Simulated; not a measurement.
A geometry optimisation was started from the structure below. Be2Cl4, start arrangement: direct bond, ends eclipsed.

```xyz
6

Be     0.0000     0.0000    -0.9600
Be     0.0000     0.0000     0.9600
Cl     1.7147     0.0000    -1.9500
Cl    -1.7147     0.0000    -1.9500
Cl     1.7147     0.0000     1.9500
Cl    -1.7147     0.0000     1.9500
```
Charge 0, spin multiplicity 1.

Q: Does this structure survive relaxation with PBE0-D3(BJ)/def2-TZVP, restricted, and what comes out?

A: After 8 energy evaluations the energy has fallen by 383.7 kJ/mol and it ends as separated BeCl2 + BeCl2 (closest contact Cl3···Cl5 4.1 Å), SMILES [Cl][Be][Cl].[Cl][Be][Cl]. Against the start: No longer counted as bonds: Be1–Be2 (1.92 → 4.21 Å). The end point (D2h): probably a shallow saddle point (31i cm⁻¹, 12i cm⁻¹).

Final geometry:
```xyz
6

Be     0.0000    -0.0001    -2.1050
Be     0.0000     0.0001     2.1050
Cl     1.7990    -0.0001    -2.0742
Cl    -1.7990    -0.0001    -2.0746
Cl     1.7990     0.0001     2.0743
Cl    -1.7990     0.0001     2.0745
```

Another start of this set ends 115.7 kJ/mol lower at this level (planar, 6 bonds (2 Be with 3 neighbours, 2 Cl with 1 neighbour, 2 Cl with 2 neighbours); D2h). Distances between the pieces and their soft modes are only loosely converged. Bonds are judged by distance (1.2 times the sum of covalent radii, 1.32 for bridging hydrogen, 1.5 where pieces are held stiffly; atoms across a flat four-ring of two O, N, S or halogen bridges, and doubly bridged s-block atoms, are not joined).
